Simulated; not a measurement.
The numbers below are computed, except where a source is named.
Valence configurations of Pa+ (all share [Rn]). Level of theory: scalar-relativistic Kohn-Sham, PBE, spin-polarised, spherical densities, point nucleus; open shells are filled with parallel spins first (spin-orbit coupling, left out, can overturn this in heavy ions) (a radial shooting solver on a logarithmic mesh with Libxc functionals). Energies are relative to 5f2 7s2; eigenvalues in eV for spin up.

valence              E (eV)  moment (Bohr magnetons)    e(5f)    e(6d)   e(7p)    e(7s)
5f2 7s2               0.000                        2   -9.965        -       -   -9.840
5f2 6d1 7s1           0.351                        4   -8.772   -8.371       -   -9.631
5f2.5 7s1 7p0.5       1.589                        4   -8.665        -  -6.017   -9.988
5f1 6d1 7s2           2.074                        2  -12.968  -10.029       -  -10.534
5f1.5 7s2 7p0.5       2.624                        2  -12.754        -  -6.546  -10.912
5f2 7s1 7p1           3.385                        4  -11.225        -  -6.747  -10.985
5f1 6d1 7s1.5 7p0.5   3.902                        3  -13.611  -10.645  -6.612  -11.127
5f1 6d1 7s1 7p1       5.523                        4  -14.201  -11.201  -7.023  -11.640
5f1 7s2 7p1           6.290                        2  -15.646        -  -7.277  -11.929
5f1 6d0.5 7s1 7p1.5   7.683                        4  -15.495  -12.013  -7.562  -12.285

NIST lists [Rn] 5f2 7s2 as the ground configuration; this level of theory agrees among the configurations tried. The energies are those of spherical high-spin densities, not of single terms.

Time and hardware: 10 timed runs behind this took 0.41 to 0.44 s of wall time each (median 0.43 s), on one thread (processor not recorded).
